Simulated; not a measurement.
Consider the ligand exchange at the In–C bond: `[CH3][In]([NH2])[CH2]F` + NH₃ → `[CH3][In]([NH2])[NH2]` + `CF`.

Program: an electronic-structure code. Geometries: PBE0-D4/def2-TZVP. ΔE: electronic, gas phase. CCSD(T)/CBS adds triple-zeta CCSD(T) − MP2 to the extrapolated MP2 energy (def2 sets, frozen cores). This one scheme is used for every species. DFT in def2-TZVPP. B3LYP here is the variant with VWN-RPA as its local correlation; programs differ in this. Elements past krypton have def2 core potentials. For In outer-core shells are correlated without core-valence functions, which leaves a few kJ/mol of doubt a bond. Each species was taken in one conformer, which may not be the lowest.

```json
{"level": "PBE-D4", "ΔE (kJ/mol)": "-36.1", "difference from CCSD(T)/CBS": "12.1"}
{"level": "r2SCAN-D4", "ΔE (kJ/mol)": "-41.7", "difference from CCSD(T)/CBS": "6.5"}
{"level": "PBE0-D4", "ΔE (kJ/mol)": "-39.7", "difference from CCSD(T)/CBS": "8.5"}
{"level": "B3LYP-D4", "ΔE (kJ/mol)": "-41.6", "difference from CCSD(T)/CBS": "6.6"}
{"level": "ωB97X-V", "ΔE (kJ/mol)": "-43.5", "difference from CCSD(T)/CBS": "4.7"}
{"level": "ωB97M-V", "ΔE (kJ/mol)": "-40.9", "difference from CCSD(T)/CBS": "7.3"}
{"level": "B2PLYP", "ΔE (kJ/mol)": "-46.1", "difference from CCSD(T)/CBS": "2.1"}
{"level": "PBE", "ΔE (kJ/mol)": "-36.6", "difference from CCSD(T)/CBS": "11.6"}
{"level": "r2SCAN", "ΔE (kJ/mol)": "-41.9", "difference from CCSD(T)/CBS": "6.3"}
{"level": "PBE0", "ΔE (kJ/mol)": "-40.2", "difference from CCSD(T)/CBS": "8.0"}
{"level": "B3LYP", "ΔE (kJ/mol)": "-42.4", "difference from CCSD(T)/CBS": "5.8"}
{"level": "HF/def2-TZVPP", "ΔE (kJ/mol)": "-54.9", "difference from CCSD(T)/CBS": "-6.7"}
{"level": "MP2/def2-TZVPP", "ΔE (kJ/mol)": "-48.8", "difference from CCSD(T)/CBS": "-0.6"}
{"level": "SCS-MP2/def2-TZVPP", "ΔE (kJ/mol)": "-50.2", "difference from CCSD(T)/CBS": "-2.0"}
{"level": "CCSD/def2-TZVPP", "ΔE (kJ/mol)": "-45.9", "difference from CCSD(T)/CBS": "2.3"}
{"level": "CCSD(T)/def2-TZVPP", "ΔE (kJ/mol)": "-45.2", "difference from CCSD(T)/CBS": "3.0"}
{"level": "HF/def2-QZVPP", "ΔE (kJ/mol)": "-55.7", "difference from CCSD(T)/CBS": "-7.5"}
{"level": "MP2/def2-QZVPP", "ΔE (kJ/mol)": "-50.8", "difference from CCSD(T)/CBS": "-2.6"}
{"level": "SCS-MP2/def2-QZVPP", "ΔE (kJ/mol)": "-52.1", "difference from CCSD(T)/CBS": "-3.9"}
{"level": "HF/CBS(def2)", "ΔE (kJ/mol)": "-55.8", "difference from CCSD(T)/CBS": "-7.6"}
{"level": "MP2/CBS(def2)", "ΔE (kJ/mol)": "-51.8", "difference from CCSD(T)/CBS": "-3.6"}
{"level": "CCSD/CBS(def2)", "ΔE (kJ/mol)": "-48.9", "difference from CCSD(T)/CBS": "-0.7"}
{"level": "CCSD(T)/CBS", "ΔE (kJ/mol)": "-48.2", "difference from CCSD(T)/CBS": "0"}
```

Largest T1 diagnostic among the species: 0.013.

From PBE to PBE0 (25 % exact exchange), in def2-TZVPP and without D4, ΔE moves by −3.6 kJ/mol. In def2-TZVPP, CCSD(T) changes the Hartree–Fock value by +9.7 kJ/mol (the triples alone add +0.7 kJ/mol) and MP2 changes it by +6.1 kJ/mol.

CCSD(T)/CBS has its own doubt, a few kJ/mol and more with outer-core shells, so smaller differences from it don't rank the levels.

Wall-clock times of runs on species here (4 to 12 atoms): PBE0-D4/def2-TZVPP single point (4 runs), 0.46 to 12 s each; B97M-V/def2-TZVPP single point (3 runs), 1.2 to 14 s each; r2SCAN-D4/def2-TZVPP single point (4 runs), 1.4 to 16 s each; wB97M-V/def2-TZVPP single point (4 runs), 1.9 to 44 s each; PBE0-D4/def2-TZVP relaxation (4 runs), 2.4 s to 3.4 min each; CCSD(T)/def2-TZVPP single point (4 runs), 1.5 s to 14 min each. They ran on 2 to 4 threads of AMD EPYC or AMD EPYC 7R13 (where recorded). Some hosts were shared, and the program was a development build.
